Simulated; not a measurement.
`C[CH2][In]([F])[CH2]C` + H–F → `C[CH2][In]([F])[F]` + `CC` at 700 K and 1 bar (ligand exchange at the In–C bond).

Calculated with an electronic-structure code (gas phase, PBE0-D4/def2-TZVP geometries, no zero-point term in ΔE). CCSD(T)/CBS is the MP2 limit (def2-TZVPP, def2-QZVPP) plus CCSD(T) − MP2 in def2-TZVPP, frozen cores. This one scheme is used for every species. def2 core potentials past Kr. For In outer-core shells are correlated without core-valence functions, which leaves a few kJ/mol of doubt a bond. Each species was taken in one conformer, which may not be the lowest.

| species | CCSD(T)/CBS energy (Eh) | H − E (kJ/mol) | S (J/(mol·K)) |
| --- | --- | --- | --- |
| `C[CH2][In]([F])[CH2]C` | -447.87148 | 451.5 | 600.2 |
| H–F | -100.39570 | 45.2 | 198.5 |
| `C[CH2][In]([F])[F]` | -468.57870 | 256.7 | 498.3 |
| `CC` | -79.71954 | 238.1 | 289.3 |

H − E and S are ideal-gas, rigid-rotor, harmonic terms from PBE0-D4/def2-TZVP, for one conformer and one mirror image of each species. 1 Eh = 2625.50 kJ/mol, R = 8.31446 J/(mol·K).

Task: By hand: ΔE, ΔH, ΔS and ΔG.

Result: ΔE = (-468.57870) + (-79.71954) − (-447.87148) − (-100.39570) = -0.03106 Eh = -81.5 kJ/mol. Δ(H − E) = 256.7 + 238.1 − 451.5 − 45.2 = -1.9, so ΔH = -83.4 kJ/mol. ΔS = 498.3 + 289.3 − 600.2 − 198.5 = -11.1 J/(mol·K). ΔG = -83.4 − 700 × (-11.1)/1000 = -75.6 kJ/mol.

Task: By hand: the equilibrium constant, and the temperature at which ΔG would vanish if ΔH and ΔS stayed fixed.

Result: log₁₀ K = −ΔG/(RT ln 10) = 5.6. ΔG = 0 at ΔH/ΔS = 7514 K, far beyond where these terms or the molecules hold.

The number of gas molecules stays the same, so ΔS is small and ΔH decides. A doubt of 5 kJ/mol in ΔE shifts log₁₀ K by 0.4 here. Other conformers and mirror images would add mixing entropy, several J/(mol·K) or more a flexible species. Modes under 60 cm⁻¹, often nearly free rotors, make the harmonic entropy too high. These are equilibria of isolated gas molecules and say nothing of rates. Largest T1 diagnostic: 0.015 (customary marks: 0.02 for closed shells, 0.045 for open ones).

Wall times of runs on species here (2 to 16 atoms): PBE0-D4/def2-TZVPP single point (4 runs), 0.15 to 7 s each on 2 to 4 threads, plus one NVIDIA H100 GPU for one of the runs; MP2/def2-QZVPP single point (2 runs), 14 to 21 s each on 2 to 4 threads, plus one NVIDIA H100 GPU for one of the runs; PBE0-D4/def2-TZVP relaxation (4 runs), 0.76 s to 1.7 min each on 2 to 4 threads, plus one NVIDIA H100 GPU for one of the runs; CCSD(T)/def2-QZVPP single point (2 runs), 0.75 s to 4.8 min each on 2 threads. They ran on AMD EPYC 7R13 or Arm Neoverse V1 (where recorded). Some hosts and some GPUs were shared, and the program was a development build.
